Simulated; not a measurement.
Species: Mt. Configuration: [Rn] 5f14 6d7 7s2 (a chosen configuration; the ground configuration is not known). All-electron calculation, Dirac Kohn-Sham, BLYP, spin-unpolarised, spherical densities, finite nucleus; open shells fill j = l - 1/2 first; Fermi nuclear charge, rms radius 6.02 fm (estimated from 0.836 A^(1/3) + 0.57 fm). Program: a radial shooting solver on a logarithmic mesh with Libxc functionals.

Normalised radial functions P(r) = r R(r) (large component), r in bohr:

| r | 5f5/2 | 7s1/2 | 6d5/2 |
|---|---|---|---|
| 0.001012 | 0.0000 | 0.0439 | 0.0000 |
| 0.001382 | 0.0000 | 0.0501 | 0.0000 |
| 0.001888 | 0.0000 | 0.0558 | 0.0001 |
| 0.002579 | 0.0000 | 0.0598 | 0.0002 |
| 0.003524 | 0.0000 | 0.0606 | 0.0004 |
| 0.004853 | 0.0001 | 0.0556 | 0.0009 |
| 0.00663 | 0.0001 | 0.0424 | 0.0021 |
| 0.009057 | 0.0004 | 0.0187 | 0.0047 |
| 0.01237 | 0.0012 | -0.0153 | 0.0102 |
| 0.0169 | 0.0034 | -0.0540 | 0.0215 |
| 0.02309 | 0.0094 | -0.0828 | 0.0425 |
| 0.03155 | 0.0249 | -0.0790 | 0.0773 |
| 0.04345 | 0.0633 | -0.0226 | 0.1262 |
| 0.05936 | 0.1442 | 0.0677 | 0.1695 |
| 0.08109 | 0.2916 | 0.1203 | 0.1668 |
| 0.1108 | 0.5017 | 0.0498 | 0.0686 |
| 0.1513 | 0.6880 | -0.1095 | -0.1139 |
| 0.2068 | 0.6567 | -0.1492 | -0.2393 |
| 0.2825 | 0.2269 | 0.0534 | -0.1218 |
| 0.389 | -0.5343 | 0.2268 | 0.2041 |
| 0.5314 | -1.1456 | 0.0225 | 0.3557 |
| 0.726 | -1.2332 | -0.3057 | 0.0840 |
| 0.9918 | -0.8788 | -0.2430 | -0.4034 |
| 1.355 | -0.4412 | 0.2118 | -0.7249 |
| 1.851 | -0.1558 | 0.6170 | -0.7349 |
| 2.529 | -0.0371 | 0.6844 | -0.5451 |
| 3.483 | -0.0051 | 0.4768 | -0.3127 |
| 4.758 | -0.0004 | 0.2271 | -0.1431 |
| 6.5 | 0.0000 | 0.0698 | -0.0486 |
| 8.88 | 0.0000 | 0.0124 | -0.0111 |

5f5/2: eigenvalue -51.225 eV, 1 radial node at r = 0.313 bohr, <r> = 0.768 bohr, 90 % of the charge inside 1.17 bohr. 7s1/2: eigenvalue -7.878 eV, 6 radial nodes at r = 0.0109, 0.0472, 0.123, 0.265, 0.542, 1.19 bohr, <r> = 2.72 bohr, 90 % of the charge inside 4.03 bohr. 6d5/2: eigenvalue -4.737 eV, 3 radial nodes at r = 0.126, 0.321, 0.768 bohr, <r> = 2.10 bohr, 90 % of the charge inside 3.30 bohr.

The run behind this needed 0.23 s on one thread (processor not recorded).
